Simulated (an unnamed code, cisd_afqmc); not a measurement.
System: Ge$_{2}$, charge 0, triplet. Ge2 (SMILES [Ge]=[Ge], triplet).
B3LYP-D3(BJ)/def2-TZVP minimum from the unnamed code:
```xyz
2

Ge     0.0000     0.0000    -1.2033
Ge     0.0000     0.0000     1.2033
```
Charge 0, spin multiplicity 3.

Atomisation energy term by term, kcal/mol (programs: unnamed code, cisd_afqmc). Radicals and triplets start from unrestricted determinants; spin-orbit coupling is neglected. Cores are frozen in correlated methods (noble-gas shells, and filled d and f shells in the p block). No relativity. AFQMC/CISD: phaseless, guided by CISD from CCSD amplitudes; bars are statistical, one sigma. Outlying blocks are dropped, and bars are widened where a walk drifts. Over all cases where full CI ran beside it in this data, AFQMC minus full CI had a median of +0.1 mEh and passed +0.4 mEh in a tenth of the cases. CBS(X,Y): correlation extrapolated as X^-3, Hartree-Fock from the larger set (Q,5: extrapolated as (X+1)exp(-9√X)). A bracket is a step between two methods taken in the basis named.

```tsv
term	basis	kcal/mol
Hartree-Fock	CBS(cc-pVQZ,cc-pV5Z)	30.87
CCSD correlation	CBS(cc-pVQZ,cc-pV5Z)	30.11
(T)	CBS(cc-pVQZ,cc-pV5Z)	4.35
CCSDT(Q) - CCSD(T)	cc-pVQZ	0.72
CCSDTQ - CCSDT(Q)	cc-pVDZ	0.03
minus zero-point energy	B3LYP-D3(BJ)/def2-TZVP, harmonic	-0.41
sum: D0		65.7
```

The step beyond CCSD(T) by other levels: CCSDTQ in cc-pVDZ 0.87; AFQMC/CISD in cc-pVDZ -0.22 ± 0.25; CCSDT(Q) in cc-pVDZ 0.83; AFQMC/CISD in cc-pVTZ 0.03 ± 0.26; CCSDT(Q) in cc-pVTZ 0.74 kcal/mol.
